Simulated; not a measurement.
# Nudged elastic band run: H4O2SZn

Input:

```yaml
crystal:
  periodic: [false, false, false]
  atoms:
    - { symbol: Zn, position_ang: [-0.123606, -0.245887, 0.16708] }
    - { symbol: O, position_ang: [-0.342268, -0.03427, 1.957147] }
    - { symbol: H, position_ang: [-1.234274, 0.206922, 2.235992] }
    - { symbol: O, position_ang: [-0.355385, -0.426212, -1.609004] }
    - { symbol: H, position_ang: [0.479618, -0.422497, -2.093662] }
    - { symbol: S, position_ang: [2.522955, -0.700018, 0.923495] }
    - { symbol: H, position_ang: [2.427639, -2.048171, 0.994689] }
    - { symbol: H, position_ang: [1.890921, -0.512766, 2.108164] }
basis:
  gaussian: { orbitals: def2-mTZVP }
hamiltonian:
  xc: b3lyp
  dispersion: d4
neb:
  order_check: false
  images: 7
  f_tol: 0.03
  max_iterations: 60
  final_atoms:
    - { symbol: Zn, position_ang: [1.10524656, -0.64219175, 0.28579267] }
    - { symbol: O, position_ang: [-0.13639077, 0.31027059, 1.84756442] }
    - { symbol: H, position_ang: [-0.88729505, 0.35296305, 1.22459809] }
    - { symbol: O, position_ang: [-0.42535069, -0.32369043, -0.67025248] }
    - { symbol: H, position_ang: [-0.41459243, -0.41499029, -1.62882388] }
    - { symbol: S, position_ang: [3.06142967, -1.27133745, 1.05262038] }
    - { symbol: H, position_ang: [3.39830216, -1.9966301, -0.04237116] }
    - { symbol: H, position_ang: [-0.43574944, -0.19729262, 2.61477296] }
  initial_path:
    images:
      - { positions_ang: [[-0.123606, -0.245887, 0.16708], [-0.342268, -0.03427, 1.957147], [-1.234274, 0.206922, 2.235992], [-0.355385, -0.426212, -1.609004], [0.479618, -0.422497, -2.093662], [2.522955, -0.700018, 0.923495], [2.427639, -2.048171, 0.994689], [1.890921, -0.512766, 2.108164]] }
      - { positions_ang: [[-0.09128023, -0.18298436, 0.12500094], [-0.25497582, -0.02265161, 2.00254865], [-1.15209802, 0.09075477, 2.29629046], [-0.26536617, -0.31958316, -1.65455994], [0.42188502, -0.54711477, -2.10166573], [2.47937482, -0.69275679, 0.89509597], [2.40413337, -2.03876879, 1.05008315], [1.72392705, -0.46979427, 2.07110749]] }
      - { positions_ang: [[-0.05895446, -0.12008172, 0.08292188], [-0.16768365, -0.01103321, 2.0479503], [-1.06992205, -0.02541246, 2.35658892], [-0.17534735, -0.21295432, -1.70011588], [0.36415203, -0.67173255, -2.10966946], [2.43579464, -0.68549559, 0.86669695], [2.38062773, -2.02936659, 1.10547731], [1.5569331, -0.42682255, 2.03405098]] }
      - { positions_ang: [[-0.02662869, -0.05717908, 0.04084282], [-0.08039147, 0.00058518, 2.09335196], [-0.98774607, -0.1415797, 2.41688739], [-0.08532852, -0.10632549, -1.74567182], [0.30641905, -0.79635032, -2.11767319], [2.39221447, -0.67823438, 0.83829792], [2.3571221, -2.01996438, 1.16087146], [1.38993915, -0.38385082, 1.99699446]] }
      - { positions_ang: [[0.00569708, 0.00572355, -0.00123624], [0.00690071, 0.01220357, 2.13875361], [-0.90557009, -0.25774693, 2.47718585], [0.0046903, 0.00030335, -1.79122775], [0.24868606, -0.9209681, -2.12567692], [2.34863429, -0.67097318, 0.8098989], [2.33361646, -2.01056217, 1.21626561], [1.2229452, -0.3408791, 1.95993795]] }
      - { positions_ang: [[0.28058445, -0.15625527, 0.07052098], [-0.02892216, 0.08672033, 2.06595631], [-0.90100133, -0.10506943, 2.16403891], [-0.10281995, -0.08069509, -1.51098394], [0.08286644, -0.79447364, -2.00146366], [2.52683313, -0.82106425, 0.87057927], [2.59978789, -2.00707916, 0.90160642], [0.80827154, -0.30498248, 2.1236467]] }
      - { positions_ang: [[0.55547182, -0.3182341, 0.14227821], [-0.06474503, 0.16123708, 1.99315901], [-0.89643257, 0.04760806, 1.85089197], [-0.2103302, -0.16169354, -1.23074012], [-0.08295319, -0.66797919, -1.8772504], [2.70503198, -0.97115531, 0.93125964], [2.86595931, -2.00359614, 0.58694723], [0.39359788, -0.26908586, 2.28735546]] }
      - { positions_ang: [[0.83035919, -0.48021292, 0.21403544], [-0.1005679, 0.23575383, 1.92036172], [-0.89186381, 0.20028555, 1.53774503], [-0.31784044, -0.24269198, -0.9504963], [-0.24877281, -0.54148474, -1.75303714], [2.88323082, -1.12124638, 0.99194001], [3.13213073, -2.00011312, 0.27228803], [-0.02107578, -0.23318924, 2.45106421]] }
      - { positions_ang: [[1.10524656, -0.64219175, 0.28579267], [-0.13639077, 0.31027059, 1.84756442], [-0.88729505, 0.35296305, 1.22459809], [-0.42535069, -0.32369043, -0.67025248], [-0.41459243, -0.41499029, -1.62882388], [3.06142967, -1.27133745, 1.05262038], [3.39830216, -1.9966301, -0.04237116], [-0.43574944, -0.19729262, 2.61477296]] }
```

Command:

```bash
$ dft run input.yaml --threads 4 --pin off --max-ram 5120MiB --backend cpu --events-out ev --progress --plain --runs-dir out
```

Output, in part (warnings, iteration lines, the closing report on the highest movable image, with atoms numbered from 0):

```
NEB end point (image 0): max|allowed force component| = 8.068e-3 eV/Å (the criterion of neb.relax_end_points is 1.000e-2)
NEB end point (image 8): max|allowed force component| = 1.042e-2 eV/Å (the criterion of neb.relax_end_points is 1.000e-2)
NEB iter   1: max|band force component| = 2.748e1 eV/Å  barrier→ = 7.0732 eV  barrier← = 7.9738 eV  Δτ_max = 0.2000 Å  (260 SCF iters)
NEB iter   2: max|band force component| = 4.054e0 eV/Å  barrier→ = 0.5346 eV  barrier← = 1.4353 eV  Δτ_max = 0.1965 Å  (233 SCF iters)
NEB iter   3: max|band force component| = 1.950e0 eV/Å  barrier→ = 0.2831 eV  barrier← = 1.1838 eV  Δτ_max = 0.2000 Å  (228 SCF iters)
NEB iter   4: max|band force component| = 2.062e0 eV/Å  barrier→ = 0.4631 eV  barrier← = 1.3638 eV  Δτ_max = 0.1004 Å  (221 SCF iters)
NEB iter   5: max|band force component| = 1.071e0 eV/Å  barrier→ = 0.4650 eV  barrier← = 1.3656 eV  Δτ_max = 0.1005 Å  (220 SCF iters)
NEB iter   6: max|band force component| = 1.024e0 eV/Å  barrier→ = 0.2364 eV  barrier← = 1.1370 eV  Δτ_max = 0.1016 Å  (223 SCF iters)
NEB iter   7: max|band force component| = 6.545e-1 eV/Å  barrier→ = 0.1901 eV  barrier← = 1.0907 eV  Δτ_max = 0.1004 Å  (220 SCF iters)
NEB iter   8: max|band force component| = 1.175e0 eV/Å  barrier→ = 0.2141 eV  barrier← = 1.1147 eV  Δτ_max = 0.0501 Å  (223 SCF iters)
NEB iter   9: max|band force component| = 2.988e-1 eV/Å  barrier→ = 0.2264 eV  barrier← = 1.1270 eV  CI = image 2  Δτ_max = 0.1005 Å  (220 SCF iters)
NEB iter  10: max|band force component| = 1.094e0 eV/Å  barrier→ = 0.2566 eV  barrier← = 1.1572 eV  CI = image 2  Δτ_max = 0.0501 Å  (212 SCF iters)
NEB iter  11: max|band force component| = 1.381e-1 eV/Å  barrier→ = 0.2498 eV  barrier← = 1.1505 eV  CI = image 2  Δτ_max = 0.0993 Å  (221 SCF iters)
NEB iter  12: max|band force component| = 1.653e-1 eV/Å  barrier→ = 0.2417 eV  barrier← = 1.1423 eV  CI = image 2  Δτ_max = 0.0457 Å  (209 SCF iters)
NEB iter  13: max|band force component| = 7.414e-2 eV/Å  barrier→ = 0.2380 eV  barrier← = 1.1387 eV  CI = image 2  Δτ_max = 0.0242 Å  (213 SCF iters)
NEB iter  14: max|band force component| = 6.970e-2 eV/Å  barrier→ = 0.2367 eV  barrier← = 1.1373 eV  CI = image 2  Δτ_max = 0.0251 Å  (208 SCF iters)
NEB iter  15: max|band force component| = 5.296e-2 eV/Å  barrier→ = 0.2359 eV  barrier← = 1.1366 eV  CI = image 2  Δτ_max = 0.0137 Å  (203 SCF iters)
NEB iter  16: max|band force component| = 2.943e-2 eV/Å  barrier→ = 0.2356 eV  barrier← = 1.1363 eV  CI = image 2  Δτ_max = 0.0000 Å  (391 SCF iters)
Total energy: -63419.07607075 eV, -2330.6080586065 hartree
Atom 0 at     0.245879    -0.205628     0.034714 Å, force     0.005532    -0.003877     0.007952 eV/Å
Atom 1 at    -0.056536     0.152573     1.891363 Å, force    -0.015737    -0.005017    -0.028672 eV/Å
Atom 2 at    -0.791918    -0.271023     2.355487 Å, force     0.010323     0.004966     0.014279 eV/Å
Atom 3 at    -0.414634    -0.308593    -1.641776 Å, force    -0.003335     0.004740    -0.001476 eV/Å
Atom 4 at     0.265067    -0.511622    -2.297132 Å, force    -0.000292    -0.000292     0.001453 eV/Å
Atom 5 at     2.484218    -0.684968     1.139605 Å, force     0.007317     0.000006     0.004563 eV/Å
Atom 6 at     2.264532    -2.019877     1.205332 Å, force    -0.001740     0.001342    -0.004023 eV/Å
Atom 7 at     1.268993    -0.333761     1.996307 Å, force    -0.002069    -0.001868     0.005924 eV/Å
Dipole moment:     0.062057    -0.365727     0.258553 e Å
```

The forces met the threshold. A vibrational analysis at the climbing image gives one clearly imaginary mode, 820i cm⁻¹: a first-order saddle point. The orbitals stay closed-shell, which can raise the energy where a bond breaks towards radicals; this wasn't checked here.

Final band (atoms are numbered from 1 in the order of the input):

```
image  path coordinate (Å)  energy (kJ/mol)  S6–H8 (Å)  Zn1–S6 (Å)  O2–H8 (Å)
    0                 0.00              0.0       1.36        2.79       2.29
    1                 0.61              5.3       1.37        2.77       1.92
    2                 1.23             22.7       1.53        2.54       1.42
    3                 1.88            -51.3       2.16        2.30       1.00
    4                 2.52            -71.0       2.61        2.24       0.98
    5                 3.17            -75.7       2.92        2.22       0.97
    6                 3.82            -79.6       3.24        2.21       0.97
    7                 4.47            -84.2       3.60        2.20       0.97
    8                 5.12            -86.9       3.98        2.19       0.97
```

The run took 3.9 min on 4 threads of Intel(R) Xeon(R) Platinum 8259CL CPU @ 2.50GHz (Skylake/Cascade Lake) (shared host), peak memory 0.3 GiB.
